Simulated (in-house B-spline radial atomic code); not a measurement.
**Binding energies in the radium ion Ra⁷⁶⁺**

NIST's tabulated ground configuration is [Ne] 3s2; each binding energy is the energy of the ion with one electron taken from that subshell, relaxed, less that of the parent. Computed with a radial B-spline atomic code at the basis-set limit: Dirac-Hartree-Fock, average of configuration, Fermi nucleus of rms radius 5.7211 fm. Energies include first-order Breit, QED and recoil terms.

```json
{"subshell": "1s", "X-ray name": "K", "binding energy (eV)": "111391", "-ε (eV)": "112037.4", "relaxation (eV)": "29.6"}
{"subshell": "2s", "X-ray name": "L1", "binding energy (eV)": "26269.2", "-ε (eV)": "26357.0", "relaxation (eV)": "4.2"}
{"subshell": "2p1/2", "X-ray name": "L2", "binding energy (eV)": "25605.4", "-ε (eV)": "25693.6", "relaxation (eV)": "6.7"}
{"subshell": "2p3/2", "X-ray name": "L3", "binding energy (eV)": "22472.1", "-ε (eV)": "22522.9", "relaxation (eV)": "4.5"}
{"subshell": "3s", "X-ray name": "M1", "binding energy (eV)": "10719.5", "-ε (eV)": "10742.1", "relaxation (eV)": "0.3"}
```

Relaxation = -ε minus the binding energy without Breit, QED and recoil terms.

Emission lines follow as differences of binding energies, with λ = 12398.42 eV·Å / E:

| line | holes | energy (eV) | wavelength (Å) |
| --- | --- | --- | --- |
| K-L3 | 1s → 2p3/2 | 88918.6 | 0.13944 |
| K-L2 | 1s → 2p1/2 | 85785.3 | 0.14453 |
| L3-M1 | 2p3/2 → 3s | 11752.6 | 1.055 |

(1) What screening constant σ does Moseley's law, E = (3/4)·13.6057 eV·(Z - σ)², need for K-L3?

Moseley's non-relativistic formula needs a falling, then negative, screening constant for heavy elements, because relativity binds the 1s electron more strongly than the formula allows.

(2) What does it cost to remove both a 2s and a 2p1/2 electron?

(3) What does it cost to remove both a 2s and a 2p3/2 electron?

(4) What does it cost to remove two 1s electrons?

Answers

(1) σ = -5.35.

(2) 52280 eV, which is 405.4 eV more than the two single binding energies together.

(3) 49114 eV, which is 372.6 eV more than the two single binding energies together.

(4) 224790 eV, which is 2009 eV more than the two single binding energies together.

Timing: 10 timed runs behind this took 0.15 to 0.34 s of wall time each (median 0.17 s), on one thread (processor not recorded).
